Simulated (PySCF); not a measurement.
A made-up structure of CH2OSSi, closed shell:

```csv
atom,x (Å),y (Å),z (Å)
Si1,0.2793,0.8309,-0.3208
C2,0.0081,-0.4879,0.2049
O3,0.2498,-1.0550,1.2777
S4,-0.0451,-1.8951,-0.3679
H5,-0.5118,0.8780,-1.6565
H6,0.0197,1.7292,0.8626
```

It is relaxed with PBE-D4/def2-SVP and then PBE0-D4/def2-TZVP (PySCF 2.14 with density fitting (its default auxiliary sets; JK sets also for MP2 and CCSD(T))). Atoms count as bonded within 1.22 times the sum of their covalent radii (H–H: 0.88 Å). The end point is not checked to be a true minimum.

Problem. Does its bonding change? (Judge from chemistry; the calculation decides.)

Solution. Computed: No: no bond forms or breaks.

Where it ends: The first stage lowers the energy by 4.45 eV in 19 steps. It ends as CH₂OSSi ([SiH2][C]1[O][S]1):
Si1  (0.019, 1.002, -0.522)
C2  (0.168, -0.548, 0.280)
O3  (0.745, -1.132, 1.325)
S4  (0.281, -2.254, 0.046)
H5  (-1.004, 0.908, -1.585)
H6  (-0.132, 2.117, 0.441)
(Å)

Labels in which every atom is bracketed show which atoms are joined, not bond orders.

For scale, one of the runs: PBE0-D4/def2-TZVP relaxation, 148 basis functions, launched by `OMP_NUM_THREADS=2 python run.py`. The run took 66 s on 2 CPU threads of an AMD EPYC 7B13 (shared host), with 1.4 GiB of host memory at its peak.
